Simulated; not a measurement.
All-electron atom: Cm4+ in [Xe] 4f14 5d10 5f6 6s1.5 6p6 7p0.5 (fractional occupations, a model configuration). Calculated with a radial shooting solver on a logarithmic mesh with Libxc functionals: Dirac Kohn-Sham, revPBE, spin-unpolarised, spherical densities, point nucleus; open shells fill j = l - 1/2 first.

Unscreened Slater integrals over Kohn-Sham orbitals (cm^-1). Large and small components are both included. Empty in this configuration: 5f7/2.

\begin{tabular}{lr}
integral & value \\ \hline
F0(7p1/2,7p1/2) & 61266 \\
F0(7p1/2,5f5/2) & 77607 \\
G2(7p1/2,5f5/2) & 4839.5 \\
F0(7p1/2,6p3/2) & 73953 \\
G2(7p1/2,6p3/2) & 6657.1 \\
F0(7p1/2,6p1/2) & 75359 \\
G0(7p1/2,6p1/2) & 4059.5 \\
F0(7p1/2,5f7/2) & 77438 \\
G4(7p1/2,5f7/2) & 4586.5 \\
F0(5f5/2,5f5/2) & 176590 \\
F2(5f5/2,5f5/2) & 88715 \\
F4(5f5/2,5f5/2) & 58183 \\
F0(5f5/2,6p3/2) & 136680 \\
F2(5f5/2,6p3/2) & 59464 \\
G2(5f5/2,6p3/2) & 35905 \\
G4(5f5/2,6p3/2) & 27251 \\
F0(5f5/2,6p1/2) & 150090 \\
G2(5f5/2,6p1/2) & 50079 \\
F0(5f5/2,5f7/2) & 174710 \\
F2(5f5/2,5f7/2) & 87723 \\
F4(5f5/2,5f7/2) & 57505 \\
G2(5f5/2,5f7/2) & 87604 \\
G4(5f5/2,5f7/2) & 57441 \\
G6(5f5/2,5f7/2) & 42245 \\
F0(6p3/2,6p3/2) & 119870 \\
F2(6p3/2,6p3/2) & 66109 \\
F0(6p3/2,6p1/2) & 127030 \\
G2(6p3/2,6p1/2) & 65333 \\
F0(6p3/2,5f7/2) & 135930 \\
F2(6p3/2,5f7/2) & 59990 \\
G2(6p3/2,5f7/2) & 37316 \\
G4(6p3/2,5f7/2) & 28149 \\
F0(6p1/2,6p1/2) & 136440 \\
F0(6p1/2,5f7/2) & 149070 \\
G4(6p1/2,5f7/2) & 37613 \\
F0(5f7/2,5f7/2) & 172890 \\
F2(5f7/2,5f7/2) & 86816 \\
F4(5f7/2,5f7/2) & 56898 \\
F6(5f7/2,5f7/2) & 41836 \\
\end{tabular}

The run behind this took 0.32 s of wall time on one thread (processor not recorded).
